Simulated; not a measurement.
The numbers below are computed, except where a source is named.
Kinetic energies: the exact non-interacting value of the Kohn-Sham orbitals and orbital-free approximations, in hartree. Species: Bh [Rn] 5f14 6d5 7s2; Am2+ [Rn] 5f7; Rf3+ [Rn] 5f14 7s1; Po4+ [Hg]. Level of theory: non-relativistic Kohn-Sham, exchange-only B88, spin-polarised, spherical densities, point nucleus (a radial shooting solver on a logarithmic mesh with Libxc functionals). Every spin shell is full or empty, so the densities are truly spherical. Functionals are evaluated on that one density, not self-consistently.

| functional | Bh | Am2+ | Rf3+ | Po4+ |
|---|---|---|---|---|
| exact | 36734.5 | 27695.6 | 34335.4 | 20673.6 |
| Thomas-Fermi | 35196 | 26490 | 32883 | 19736 |
| TF + vW | 46982 | 35743 | 44007 | 26937 |
| TF + vW/5 | 37553 | 28341 | 35108 | 21176 |
| LC94 | 36751 | 27707 | 34350 | 20680 |
| revAPBEK | 36799 | 27747 | 34396 | 20713 |
| Perdew 92 | 36508 | 27520 | 34122 | 20538 |
| Thakkar | 36424 | 27471 | 34047 | 20512 |
| LKT | 41978 | 31831 | 39289 | 23906 |
| PG1 | 40811 | 30914 | 38188 | 23192 |
| DePristo-Kress | 36663 | 27643 | 34269 | 20635 |

Run times: 4 timed runs behind this needed 0.41 to 0.52 s of wall time each, on one thread (processor not recorded).
